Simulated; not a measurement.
C₁₁H₃₉O₂₀Sn₁₂⁺ (started as a model of: [(RSn)12O14(OH)6]2+, R = Me). Charge 1, multiplicity 1. Geometry PBE-D4/def2-SVP.

```xyz
82

Sn   -1.139   -3.670    1.511
Sn   -1.917   -2.550   -1.733
Sn   -3.364   -1.018    0.902
Sn    0.434   -0.518   -3.047
Sn   -1.970    2.025    1.326
Sn    1.837   -1.993    2.172
Sn   -0.505   -0.088    3.376
Sn    1.906   -2.640   -1.012
Sn   -1.932    1.406   -1.881
Sn    0.989    2.825   -1.097
Sn    1.845    1.925    2.078
Sn    3.307    0.379   -0.578
O    -1.558   -1.850    0.216
O    -0.146   -2.038    2.860
O     1.031   -3.283    0.725
O     0.198   -2.439   -2.201
O    -1.634   -0.524   -2.566
O    -2.298    0.202    2.341
O    -2.953    0.872   -0.163
O     2.243   -0.762   -2.048
O     0.104    1.492   -2.535
O    -0.256    1.883    2.497
O    -1.053    2.717   -0.432
O     1.594   -0.021    2.896
O     2.936   -1.442    0.454
O     1.461    1.166    0.128
O    -1.611   -4.365   -0.707
O    -3.195   -2.683    2.188
O    -3.910   -2.043   -0.962
O     1.636    3.686    0.790
O     3.000    2.245   -1.682
O     3.814    1.428    1.269
C    -2.597   -3.324   -3.633
C    -5.366   -0.380    1.408
C     0.742   -0.630   -5.165
C    -3.247    3.576    2.071
C     3.202   -2.979    3.501
C    -0.840    0.208    5.473
C     3.223   -4.079   -1.903
C    -3.181    2.522   -3.218
C     0.883    4.655   -2.227
C     2.536    2.993    3.815
C     5.323    0.036   -1.254
H    -2.079   -5.164   -1.013
H    -4.014   -3.167    2.408
H    -4.605   -1.688   -1.548
H     1.272    4.526    1.125
H     3.334    2.370   -2.590
H     4.486    1.043    1.863
H    -2.939   -2.480   -4.260
H    -1.747   -3.837   -4.119
H    -3.426   -4.038   -3.468
H    -5.336    0.058    2.423
H    -5.694    0.380    0.675
H    -6.051   -1.248    1.392
H    -0.024   -0.015   -5.671
H     1.754   -0.254   -5.400
H     0.649   -1.688   -5.472
H    -2.868    3.904    3.056
H    -3.237    4.418    1.355
H    -4.270    3.169    2.171
H     4.054   -3.367    2.914
H     3.551   -2.247    4.252
H     2.669   -3.810    4.000
H     0.056   -0.128    6.026
H    -1.022    1.284    5.650
H    -1.722   -0.387    5.774
H     2.906   -4.246   -2.948
H     4.255   -3.682   -1.871
H     3.156   -5.020   -1.327
H    -3.893    3.125   -2.626
H    -2.537    3.180   -3.830
H    -3.726    1.814   -3.869
H     1.787    5.258   -2.023
H     0.822    4.400   -3.301
H    -0.026    5.203   -1.918
H     2.916    2.257    4.548
H     3.340    3.690    3.514
H     1.683    3.547    4.248
H     5.285   -0.308   -2.305
H     5.897    0.976   -1.174
H     5.774   -0.749   -0.619
```

In the def2 sets Sn takes a core potential; there is no spin–orbit coupling. B3LYP takes the VWN-RPA correlation. Single mean-field runs in def2-SVP, def2-TZVP are fitted with def2-universal-jkfit.

(1) Estimate the orbital energies around the gap (eV) with PBE-D4/def2-SVP, PBE-D4/def2-TZVP, r2SCAN-D4/def2-SVP, B3LYP-D4/def2-SVP, PBE0-D4/def2-SVP.

Answers

(1) 
| orbital | PBE-D4/def2-SVP | PBE-D4/def2-TZVP | r2SCAN-D4/def2-SVP | B3LYP-D4/def2-SVP | PBE0-D4/def2-SVP |
| --- | --- | --- | --- | --- | --- |
| HOMO−5 | -8.59 | -8.77 | -8.99 | -9.79 | -10.11 |
| HOMO−4 | -8.54 | -8.68 | -8.92 | -9.67 | -9.95 |
| HOMO−3 | -8.37 | -8.55 | -8.76 | -9.58 | -9.88 |
| HOMO−2 | -8.24 | -8.44 | -8.62 | -9.52 | -9.84 |
| HOMO−1 | -8.20 | -8.35 | -8.56 | -9.27 | -9.55 |
| HOMO | -7.06 | -7.26 | -7.25 | -7.87 | -8.02 |
| LUMO | -4.79 | -5.01 | -4.66 | -4.25 | -4.05 |
| LUMO+1 | -4.11 | -4.32 | -3.93 | -3.48 | -3.25 |
| LUMO+2 | -4.05 | -4.27 | -3.87 | -3.43 | -3.20 |
| LUMO+3 | -3.77 | -3.99 | -3.54 | -3.11 | -2.87 |
| LUMO+4 | -3.28 | -3.48 | -3.04 | -2.57 | -2.31 |
| LUMO+5 | -3.24 | -3.42 | -3.01 | -2.52 | -2.25 |

Wall time of the runs with 82 atoms in the input: r2SCAN-D4/def2-SVP single point, 8 s; PBE-D4/def2-SVP single point, 8.5 s; PBE-D4/def2-TZVP single point, 12 s; B3LYP-D4/def2-SVP single point, 13 s; PBE0-D4/def2-SVP single point, 13 s. They ran on one NVIDIA H100 GPU, with 11 threads of AMD EPYC 7R13. Launch command: `dft run in.yaml --threads 11 --pin off --events-out ev --progress --plain --max-ram 174080MiB --backend cuda --devices 0, --max-vram 75GiB`. This isn't a like-for-like benchmark. The hosts were shared, and the program was a development build.
